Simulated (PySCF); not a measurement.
Computed structure and properties of Tm(NC)3

System: Tm(NC)3 (singlet in the valence; each metal's 4f electrons, 12 of them, lie in its core potential, out of spins and levels); start: template (D3h). Method: PySCF 2.14.0, RKS BP86, Tm lcecp-1-SVP with ECP58, N def2-SVP, C def2-SVP; non-relativistic Hamiltonian with scalar-relativistic core potentials where named; density fitting; no spin-orbit coupling.

Input of the relaxation:

```python
mol = gto.M(atom='''
Tm    -0.00000     0.00000    -0.00000
N      2.29707     0.00001    -0.00000
C      3.47712     0.00001    -0.00000
N     -1.14854     1.98932     0.00000
C     -1.73857     3.01127     0.00000
N     -1.14853    -1.98933    -0.00000
C     -1.73855    -3.01129    -0.00000''',
    basis={'Tm': 'lcecp-1-SVP', 'N': 'def2-SVP', 'C': 'def2-SVP'},
    ecp={'Tm': 'lcecp-1-SVP'},
    charge=0, spin=0)
mf = dft.RKS(mol, xc='B88,P86')
mf.grids.atom_grid = (50, 194)  # f atoms: unpruned, at least (60, 302)
mf = mf.density_fit()  # fitting sets: Tm AutoAux, N def2-universal-JKFIT, C def2-universal-JKFIT
mf.conv_tol = 1e-08; mf.max_cycle = 55
mf.kernel(dm0)  # dm0: converged density of the start geometry
# quasi-Newton relaxation in Cartesian coordinates to a largest gradient under 0.00045 Eh/bohr, steps kept in the point group
```

Run from Python with OMP_NUM_THREADS=2; the lines above give its settings. Where DIIS fails, smearing, a level shift and second-order steps follow.
It took 41 s on 2 threads of Intel(R) Xeon(R) Processor @ 2.70GHz (shared host), from the converged density of the start.

Course of the relaxation:

```
step  energy above end (eV)  largest force component within the symmetry (eV/Å)
   0                 0.4004                                               3.689
   1                 0.1595                                               1.992
   2                 0.0164                                               0.696
   3                 0.0002                                               0.050
   4                 0.0000                                               0.003
```

Relaxed geometry (D3h):

```xyz
7

Tm    0.0000    0.0000    0.0000
N     2.1689    0.0000    0.0000
C     3.3695    0.0000    0.0000
N    -1.0845    1.8783    0.0000
C    -1.6848    2.9181    0.0000
N    -1.0844   -1.8783    0.0000
C    -1.6847   -2.9181    0.0000
```

| contact | Å |
| --- | --- |
| Tm1–N2 (NC) | 2.169 |
| Tm1–N4 (NC) | 2.169 |
| Tm1–N6 (NC) | 2.169 |

On the finer grid (75, 302):

```yaml
HOMO: -7.37 eV
LUMO: -4.22 eV
Dipole_about_the_centre_of_mass: 0.00 D
Set_of_Mulliken_populations_of_Tm1_outside_the_core_potential: s 2.30, p 6.32, d 1.15, f 0.04
D3_BJ_dispersion_energy_not_in_the_energies: -0.346 eV
```

```tsv
atom	Mulliken (e)	Löwdin (e)	spin (e)
Tm1	1.19	0.75	0.00
N2	-0.27	-0.20	0.00
C3	-0.13	-0.05	0.00
N4	-0.27	-0.20	0.00
C5	-0.13	-0.05	0.00
N6	-0.27	-0.20	0.00
C7	-0.13	-0.05	0.00
```

The 4f levels lie in the core potential and are missing. Their spin isn't counted.

On the grid (50, 194), as all that follows. Harmonic modes: a minimum within the noise of the softest modes; lowest -16 cm⁻¹ (negative: unstable), highest 2052 cm⁻¹, zero-point energy 0.514 eV.

Taking off one NC (charge -1, singlet; the rest: singlet) in vacuum, both parts rigid, costs 9.11 eV; the small basis without counterpoise inflates it. Most of it is the attraction of opposite charges; other ways to part are cheaper, and one spin state was tried for the rest.

Rigid scan of NC along the line from its metal:

```csv
distance to N2 (Å),energy (eV)
1.87,0.996
1.97,0.382
2.07,0.083
2.17,0.000
2.27,0.063
2.37,0.221
2.57,0.691
2.87,1.504
3.27,2.457
3.77,3.300
```

One start shape was tried, so this needn't be the lowest isomer.

An lcecp potential fixes the number of 4f electrons, so in runs with it no electron can move into or out of that shell.
